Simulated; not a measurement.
Basis sets compared for C12H8BrI (relaxed from a model of dibenziodolium bromide, whose bonding it doesn't keep). Charge 0, multiplicity 1. Geometry PBE-D4/def2-SVP. The program on 4 threads of AMD EPYC 9R45 on a shared host; times are rough, and most runs start from earlier orbitals.

```xyz
22

Br    2.1990    1.2687    1.4329
C     0.3251    1.4081   -3.2758
C    -0.5566    1.9874   -2.3511
C    -0.6884    1.4311   -1.0718
C     0.0524    0.2933   -0.6880
C     0.9250   -0.2779   -1.6401
C     1.0686    0.2716   -2.9236
I     2.0544   -2.0069   -1.1476
C     0.7594    0.0611    1.7396
C     0.6000   -0.4862    3.0216
C    -0.4564   -1.3759    3.2652
C    -1.3488   -1.7090    2.2348
C    -1.1755   -1.1580    0.9579
C    -0.1145   -0.2712    0.6815
H     0.4373    1.8372   -4.2835
H    -1.1419    2.8783   -2.6248
H    -1.3701    1.8843   -0.3357
H     1.7537   -0.1919   -3.6479
H     1.3018   -0.2111    3.8217
H    -0.5826   -1.8042    4.2714
H    -2.1796   -2.4055    2.4237
H    -1.8623   -1.4233    0.1396
```

In the def2 sets I takes a core potential; there is no spin–orbit coupling.

Binding counts from free atoms (Br doublet, C triplet, I doublet, H doublet) in the same basis, without a counterpoise term.

```json
{"level": "PBE-D4/def2-SVP", "functions": "266", "energy (Eh)": "-3332.3595", "HOMO (eV)": "-5.70", "LUMO (eV)": "-1.64", "binding per atom (eV)": "5.31", "wall time": "2.1 s"}
{"level": "PBE0-D4/def2-SVP", "functions": "266", "energy (Eh)": "-3332.5106", "HOMO (eV)": "-6.74", "LUMO (eV)": "-0.78", "binding per atom (eV)": "5.19", "wall time": "4.2 s"}
```

Task: Estimate the rows for PBE-D4/def2-TZVP (with forces), PBE0-D4/def2-TZVP (with forces).

Result: 
```tsv
level	functions	energy (Eh)	HOMO (eV)	LUMO (eV)	binding per atom (eV)	wall time
PBE-D4/def2-TZVP (with forces)	518	-3333.1641	-5.81	-1.81	5.23	6.5 s
PBE0-D4/def2-TZVP (with forces)	518	-3333.3096	-6.81	-0.94	5.11	19 s
```
